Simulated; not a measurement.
Cm+, 95 electrons, occupied as [Rn] 5f5 6d2 7s2 (not the ground configuration). All-electron calculation, Dirac Kohn-Sham, PBE, spin-unpolarised, spherical densities, finite nucleus; open shells are shared between the two j in proportion to 2j + 1; Fermi nuclear charge, rms radius 5.8153 fm. Program: a radial shooting solver on a logarithmic mesh with Libxc functionals.

X-ray form factor f0, the Fourier transform of the density (f0(0) = 95):

| sin(theta)/lambda (1/angstrom) | f0 (electrons) |
|---|---|
| 0.05 | 93.546 |
| 0.1 | 89.861 |
| 0.15 | 85.228 |
| 0.2 | 80.502 |
| 0.25 | 75.986 |
| 0.3 | 71.747 |
| 0.4 | 64.186 |
| 0.5 | 57.846 |
| 0.6 | 52.515 |
| 0.8 | 43.964 |
| 1 | 37.424 |
| 1.25 | 31.144 |
| 1.5 | 26.157 |
| 2 | 18.998 |

Time and hardware: the run behind this took 0.23 s (wall time) on one thread (processor not recorded).
